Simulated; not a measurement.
A nudged elastic band was laid between two geometries of Cl₂H₂OSn (6 atoms, charge 0, multiplicity 1).

Level of theory: RKS CAM-B3LYP-D4/def2-SVP.

- movable images: 7
- climbing image: yes
- spring: 5.0 eV/Å²
- optimiser: quadratic models (default)
- start path: through a guess of the saddle point
- force threshold: 0.05 eV/Å
- iteration limit: 60
- end points: relaxed

Image 0:

```xyz
6
Properties=species:S:1:pos:R:3
Sn 0.071 -0.059 0.398
H 0.039 -0.088 2.088
Cl 2.234 0.175 -0.446
O -1.008 1.451 -0.219
H -1.060 1.538 -1.180
Cl -0.784 -2.015 -0.544
```

Image 8:

```xyz
6
Properties=species:S:1:pos:R:3
Sn 0.118 -1.044 0.982
H 0.099 1.518 0.134
Cl 2.125 0.070 0.158
O -0.739 1.102 0.414
H -1.193 0.864 -0.417
Cl -0.918 -1.509 -1.175
```

(1) Which bonds break or form, and what moves?

(2) What energy profile does the band end with?

(3) What is the geometry of the highest image?

Results:

(1) Bonds broken: Sn1–H2. Bonds formed: H2–O4.

(2) The run converged. The highest image is number 2 of 0 to 8, 44.6 kcal/mol above the first end and 72.9 kcal/mol above the last; the last end lies 28.3 kcal/mol below the first. Neighbouring images differ by up to 1.6 eV, so the band resolves the path poorly. A vibrational analysis at the climbing image gives one clearly imaginary mode, 1151i cm⁻¹: a first-order saddle point. The orbitals stay closed-shell, which can raise the energy where a bond breaks towards radicals; this wasn't checked here.

```json
{"image": "0", "path coordinate (Å)": "0.00", "energy (kcal/mol)": "0.0", "Sn1–H2 (Å)": "1.69", "H2–O4 (Å)": "2.96"}
{"image": "1", "path coordinate (Å)": "0.78", "energy (kcal/mol)": "10.4", "Sn1–H2 (Å)": "1.67", "H2–O4 (Å)": "3.18"}
{"image": "2", "path coordinate (Å)": "1.57", "energy (kcal/mol)": "44.6", "Sn1–H2 (Å)": "1.76", "H2–O4 (Å)": "3.31"}
{"image": "3", "path coordinate (Å)": "2.46", "energy (kcal/mol)": "7.9", "Sn1–H2 (Å)": "2.68", "H2–O4 (Å)": "3.82"}
{"image": "4", "path coordinate (Å)": "3.35", "energy (kcal/mol)": "4.4", "Sn1–H2 (Å)": "3.54", "H2–O4 (Å)": "4.14"}
{"image": "5", "path coordinate (Å)": "4.25", "energy (kcal/mol)": "3.6", "Sn1–H2 (Å)": "3.48", "H2–O4 (Å)": "3.36"}
{"image": "6", "path coordinate (Å)": "5.14", "energy (kcal/mol)": "0.1", "Sn1–H2 (Å)": "3.01", "H2–O4 (Å)": "2.33"}
{"image": "7", "path coordinate (Å)": "6.03", "energy (kcal/mol)": "-7.9", "Sn1–H2 (Å)": "2.47", "H2–O4 (Å)": "1.27"}
{"image": "8", "path coordinate (Å)": "6.92", "energy (kcal/mol)": "-28.3", "Sn1–H2 (Å)": "2.70", "H2–O4 (Å)": "0.98"}
```

(3) 
```xyz
6
Properties=species:S:1:pos:R:3
Sn -0.346 -0.063 0.550
H 0.980 -0.014 1.707
Cl 2.231 0.162 0.350
O -1.114 1.484 -0.376
H -1.345 1.307 -1.300
Cl -0.914 -1.875 -0.835
```

The run took 8.1 min on 2 threads of Arm Neoverse V1 (shared host), peak memory 0.23 GiB.
